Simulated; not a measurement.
Base molecule (SMILES): [Br][Cd][Br]. Each molecule is optimised on its own at B3LYP-D3(BJ)/def2-TZVP. Correlated levels leave the core frozen unless marked. UHF or UKS for open shells. Spin-orbit coupling is left out. The frozen core is the preceding noble-gas configuration, with the filled d and f shells of earlier blocks. In def2 rows, elements after Kr have scalar-relativistic effective core potentials. CBS(X,Y): correlation extrapolated as X^-3; Hartree-Fock from the larger set. The bracket is a focal-point correction in the basis named. Vertical energies are electronic, to the SCF solution reached for that spin. For linear members the cation may be one component of a degenerate state.

Levels, all with the program: PBE/def2-TZVPD, and a column headed coupled cluster (CCSD(T) or an MP2 limit with a CCSD(T) correction), which has limits of its own: vertical ionisation energy to the doublet at RI-MP2/CBS(def2-TZVPPD,def2-QZVPPD)+[CCSD(T)-MP2]/def2-TZVPPD.

```json
[
 {"property of the base": "vertical ionisation energy to the doublet (eV)", "coupled cluster": "10.90", "PBE": "9.95"}
]
```

### Question
What happens with every Br replaced by Cl, giving [Cl][Cd][Cl]? Give the coupled-cluster values, and the shifts at both levels.

### Answer
vertical ionisation energy to the doublet 11.63 eV (+0.73; PBE +0.65).

### Question
What happens with every Br replaced by F, giving [F][Cd][F]? Give the coupled-cluster values, and the shifts at both levels.

### Answer
vertical ionisation energy to the doublet 13.45 eV (+2.55; PBE +2.18).
